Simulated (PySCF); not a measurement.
Isomers of C6H14OP2.

All values: PBE0/pcSseg-1 (PySCF) at GFN2-xTB geometries, gas phase, one conformer each.

Task: Rank by the highest IAO charge on any atom, highest value first.
A. `[CH3:1][O:2][CH2:3][CH2:4][P:5]([PH2:6])[CH:7]1[CH2:8][CH2:9]1` with C1–O2–C3–C4 -175°, O2–C3–C4–P5 45°, C3–C4–P5–P6 166°, C4–P5–P6–H -74° and -165°, C4–P5–C7–C8 -132°
B. `[CH3:1][P:2]1[CH2:3][CH2:4][P:5]([CH3:6])(=[O:7])[CH2:8][CH2:9]1` with C1–P2–C3–C4 168°, P2–C3–C4–P5 -71°, C3–C4–P5–C6 173°, C4–P5–C8–C9 -62°
C. `[CH3:1][O:2][CH2:3][P:4]([CH2:5][PH2:6])[CH:7]1[CH2:8][CH2:9]1` with C1–O2–C3–P4 180°, O2–C3–P4–C5 48°, C3–P4–C5–P6 -179°, P4–C5–P6–H -42° and 50°, C3–P4–C7–C8 -157°
D. `[CH2:1]=[C:2]([CH3:3])[P@:4](=[O:5])([CH2:6][CH3:7])[CH2:8][PH2:9]` with C1–C2–P4–O5 -7°, C2–P4–C6–C7 69°, C2–P4–C8–P9 171°, P4–C8–P9–H 61° and 154°
E. `[CH2:1]=[C:2]([CH3:3])[P@:4]([CH3:5])(=[O:6])[P:7]([CH3:8])[CH3:9]` with C1–C2–P4–C5 125°, C2–P4–P7–C8 169°
F. `[CH2:1]=[CH:2][P@@:3](=[CH2:4])([CH2:5][PH2:6])[CH2:7][O:8][CH3:9]` with C1–C2–P3–C4 -96°, C2–P3–C5–P6 -82°, P3–C5–P6–H -163° and -70°, C2–P3–C7–O8 -79°, P3–C7–O8–C9 79°

Result: B (+1.526 e), D (+1.509 e), E (+1.321 e), F (+1.160 e), C (+0.488 e), A (+0.342 e).

Task: Rank by the lowest Hirshfeld charge on any atom, highest value first.
A. `[CH2:1]=[CH:2][P@@:3](=[CH2:4])([CH2:5][PH2:6])[CH2:7][O:8][CH3:9]` with C1–C2–P3–C4 -96°, C2–P3–C5–P6 -82°, P3–C5–P6–H -163° and -70°, C2–P3–C7–O8 -79°, P3–C7–O8–C9 79°
B. `[CH3:1][P:2]1[CH2:3][CH2:4][P:5]([CH3:6])(=[O:7])[CH2:8][CH2:9]1` with C1–P2–C3–C4 168°, P2–C3–C4–P5 -71°, C3–C4–P5–C6 173°, C4–P5–C8–C9 -62°
C. `[CH3:1][P:2]([CH3:3])[P@@:4]([CH3:5])(=[O:6])[CH:7]1[CH2:8][CH2:9]1` with C1–P2–P4–C5 -176°, P2–P4–C7–C8 -166°
D. `[CH3:1][O:2][CH2:3][P:4]([CH2:5][PH2:6])[CH:7]1[CH2:8][CH2:9]1` with C1–O2–C3–P4 180°, O2–C3–P4–C5 48°, C3–P4–C5–P6 -179°, P4–C5–P6–H -42° and 50°, C3–P4–C7–C8 -157°
E. `[CH3:1][O:2][CH2:3][CH2:4][P:5]([PH2:6])[CH:7]1[CH2:8][CH2:9]1` with C1–O2–C3–C4 -175°, O2–C3–C4–P5 45°, C3–C4–P5–P6 166°, C4–P5–P6–H -74° and -165°, C4–P5–C7–C8 -132°
F. `[CH3:1][P:2]([CH3:3])[P:4]([CH2:5][OH:6])[CH:7]1[CH2:8][CH2:9]1` with C1–P2–P4–C5 -85°, P2–P4–C5–O6 -51°, P4–C5–O6–H 60°, P2–P4–C7–C8 -98°

Result: E (-0.124 e), D (-0.163 e), F (-0.223 e), A (-0.332 e), C (-0.382 e), B (-0.408 e).

Task: Rank by dipole moment, highest first.
A. `[CH2:1]=[P:2]1([CH2:3][PH2:4])[CH2:5][CH2:6][O:7][CH2:8][CH2:9]1` with C1–P2–C3–P4 -167°, P2–C3–P4–H 80° and 172°, C1–P2–C5–C6 -149°, P2–C5–C6–O7 52°, C5–C6–O7–C8 -71°, C6–O7–C8–C9 72°
B. `[CH3:1][O:2][CH2:3][CH2:4][P:5]([PH2:6])[CH:7]1[CH2:8][CH2:9]1` with C1–O2–C3–C4 -175°, O2–C3–C4–P5 45°, C3–C4–P5–P6 166°, C4–P5–P6–H -74° and -165°, C4–P5–C7–C8 -132°
C. `[CH3:1][O:2][CH2:3][P:4]([CH2:5][PH2:6])[CH:7]1[CH2:8][CH2:9]1` with C1–O2–C3–P4 180°, O2–C3–P4–C5 48°, C3–P4–C5–P6 -179°, P4–C5–P6–H -42° and 50°, C3–P4–C7–C8 -157°
D. `[CH3:1][P:2]([CH3:3])[P:4]1[CH2:5][CH2:6][O:7][CH2:8][CH2:9]1` with C1–P2–P4–C5 -178°, P2–P4–C5–C6 154°, P4–C5–C6–O7 -65°, C5–C6–O7–C8 66°, C6–O7–C8–C9 -66°
E. `[CH2:1]=[C:2]([CH3:3])[P@:4](=[O:5])([CH2:6][CH3:7])[CH2:8][PH2:9]` with C1–C2–P4–O5 -7°, C2–P4–C6–C7 69°, C2–P4–C8–P9 171°, P4–C8–P9–H 61° and 154°
F. `[CH3:1][P:2]([CH3:3])[P:4]([CH2:5][OH:6])[CH:7]1[CH2:8][CH2:9]1` with C1–P2–P4–C5 -85°, P2–P4–C5–O6 -51°, P4–C5–O6–H 60°, P2–P4–C7–C8 -98°

Result: E (3.71 D), A (3.01 D), C (2.58 D), B (2.16 D), F (1.64 D), D (1.37 D).

All values together:

| SMILES | μ (D) | HOMO (eV) | LUMO (eV) | lowest IAO charge (e) | highest IAO charge (e) | lowest Hirshfeld charge (e) | highest Hirshfeld charge (e) |
| --- | --- | --- | --- | --- | --- | --- | --- |
| CP1CCP(C)(=O)CC1 | 2.58 | -6.70 | 0.79 | -0.939 (O) | +1.526 (P) | -0.408 (O) | +0.434 (P) |
| C=C(C)[P@](C)(=O)P(C)C | 2.58 | -6.69 | -0.47 | -0.922 (O) | +1.321 (P) | -0.384 (O) | +0.381 (P) |
| CP(C)[P@@](C)(=O)C1CC1 | 2.28 | -6.70 | 0.50 | -0.926 (O) | +1.329 (P) | -0.382 (O) | +0.386 (P) |
| CP(C)P(CO)C1CC1 | 1.64 | -6.26 | 0.25 | -0.607 (C) | +0.343 (H) | -0.223 (O) | +0.133 (H) |
| COC/P=P/C(C)(C)C | 1.42 | -6.61 | -2.19 | -0.416 (C) | +0.162 (P/H) | -0.130 (C) | +0.071 (P) |
| CCP1(=O)CCPCC1 | 4.01 | -6.94 | 0.78 | -0.941 (O) | +1.517 (P) | -0.406 (O) | +0.431 (P) |
| C=P1(CP)CCOCC1 | 3.01 | -5.28 | 0.23 | -0.921 (C) | +1.175 (P) | -0.330 (C) | +0.365 (P) |
| C=C(C)[P@](=O)(CC)CP | 3.71 | -7.39 | -0.43 | -0.934 (O) | +1.509 (P) | -0.389 (O) | +0.425 (P) |
| C=C[P@@](=C)(CP)COC | 3.42 | -5.31 | -0.78 | -0.928 (C) | +1.160 (P) | -0.332 (C) | +0.351 (P) |
| COCCP(P)C1CC1 | 2.16 | -6.01 | 0.64 | -0.438 (C) | +0.342 (P) | -0.124 (C) | +0.099 (P) |
| COCP(CP)C1CC1 | 2.58 | -6.86 | 0.64 | -0.618 (C) | +0.488 (P) | -0.163 (C) | +0.150 (P) |
| CP(C)P1CCOCC1 | 1.37 | -6.17 | 0.17 | -0.608 (C) | +0.319 (P) | -0.170 (C) | +0.107 (P) |

Conformers: `[CH3:1][P:2]1[CH2:3][CH2:4][P:5]([CH3:6])(=[O:7])[CH2:8][CH2:9]1` with C1–P2–C3–C4 168°, P2–C3–C4–P5 -71°, C3–C4–P5–C6 173°, C4–P5–C8–C9 -62°; `[CH2:1]=[C:2]([CH3:3])[P@:4]([CH3:5])(=[O:6])[P:7]([CH3:8])[CH3:9]` with C1–C2–P4–C5 125°, C2–P4–P7–C8 169°; `[CH3:1][P:2]([CH3:3])[P@@:4]([CH3:5])(=[O:6])[CH:7]1[CH2:8][CH2:9]1` with C1–P2–P4–C5 -176°, P2–P4–C7–C8 -166°; `[CH3:1][P:2]([CH3:3])[P:4]([CH2:5][OH:6])[CH:7]1[CH2:8][CH2:9]1` with C1–P2–P4–C5 -85°, P2–P4–C5–O6 -51°, P4–C5–O6–H 60°, P2–P4–C7–C8 -98°; `[CH3:1][O:2][CH2:3]/[P:4]=[P:5]/[C:6]([CH3:7])([CH3:8])[CH3:9]` with C1–O2–C3–P4 -179°, O2–C3–P4–P5 -4°; `[CH3:1][CH2:2][P:3]1(=[O:4])[CH2:5][CH2:6][PH:7][CH2:8][CH2:9]1` with C1–C2–P3–O4 180°, C2–P3–C5–C6 -178°, P3–C5–C6–P7 67°, C5–C6–P7–C8 -57°, C6–P7–C8–C9 58°; `[CH2:1]=[P:2]1([CH2:3][PH2:4])[CH2:5][CH2:6][O:7][CH2:8][CH2:9]1` with C1–P2–C3–P4 -167°, P2–C3–P4–H 80° and 172°, C1–P2–C5–C6 -149°, P2–C5–C6–O7 52°, C5–C6–O7–C8 -71°, C6–O7–C8–C9 72°; `[CH2:1]=[C:2]([CH3:3])[P@:4](=[O:5])([CH2:6][CH3:7])[CH2:8][PH2:9]` with C1–C2–P4–O5 -7°, C2–P4–C6–C7 69°, C2–P4–C8–P9 171°, P4–C8–P9–H 61° and 154°; `[CH2:1]=[CH:2][P@@:3](=[CH2:4])([CH2:5][PH2:6])[CH2:7][O:8][CH3:9]` with C1–C2–P3–C4 -96°, C2–P3–C5–P6 -82°, P3–C5–P6–H -163° and -70°, C2–P3–C7–O8 -79°, P3–C7–O8–C9 79°; `[CH3:1][O:2][CH2:3][CH2:4][P:5]([PH2:6])[CH:7]1[CH2:8][CH2:9]1` with C1–O2–C3–C4 -175°, O2–C3–C4–P5 45°, C3–C4–P5–P6 166°, C4–P5–P6–H -74° and -165°, C4–P5–C7–C8 -132°; `[CH3:1][O:2][CH2:3][P:4]([CH2:5][PH2:6])[CH:7]1[CH2:8][CH2:9]1` with C1–O2–C3–P4 180°, O2–C3–P4–C5 48°, C3–P4–C5–P6 -179°, P4–C5–P6–H -42° and 50°, C3–P4–C7–C8 -157°; `[CH3:1][P:2]([CH3:3])[P:4]1[CH2:5][CH2:6][O:7][CH2:8][CH2:9]1` with C1–P2–P4–C5 -178°, P2–P4–C5–C6 154°, P4–C5–C6–O7 -65°, C5–C6–O7–C8 66°, C6–O7–C8–C9 -66°.

Cost: 12 timed runs behind this (PBE0/pcSseg-1 NMR shielding; inputs of 23 atoms) took 42 s to 2.8 min of wall time each (median 57 s), on one thread of various Arm Neoverse processors (where recorded). Some hosts were shared, so the times are rough.
